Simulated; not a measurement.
The numbers below are computed, except where a source is named.
Species: He+. Configuration: 1s1.

Level of theory: Dirac Kohn-Sham, XLYP, spin-unpolarised, spherical densities, point nucleus (a radial shooting solver on a logarithmic mesh with Libxc functionals).

Energy parts (eV):
part                    energy
total                  -52.043
kinetic                 51.635
electron-nucleus      -105.974
Hartree                 16.372
exchange-correlation   -14.076

Orbitals (lengths in bohr, moments of r in powers of bohr; <r^-3> diverges for s and p1/2):
orbital  occ.  eigenvalue (eV)     <r>   <r^2>  <1/r>  <r^-3>
1s1/2       1         -39.4695  0.7844  0.8333  1.947       -

The highest occupied level is 1s1/2 at -39.470 eV. For comparison, the ionisation energy in NIST's Atomic Spectra Database is 54.418 eV (theoretical). In exact Kohn-Sham theory the highest level is minus the ionisation energy, but local and semilocal functionals leave it too shallow, through self-interaction and a potential that decays too fast; potentials with the right tail come closer. The density falls to 0.001 e/bohr^3 at r = 2.04 bohr. Summed over all electrons, <r^2> = 0.8333 bohr^2, which gives a Langevin (diamagnetic) susceptibility term of -0.66 x 10^-6 cm^3/mol.

Beside tabulated values, note that spin-unpolarised runs miss the spin-polarisation part of the exchange energy of open shells.

Cost: the calculation behind this needed 0.02 s on one thread (processor not recorded).
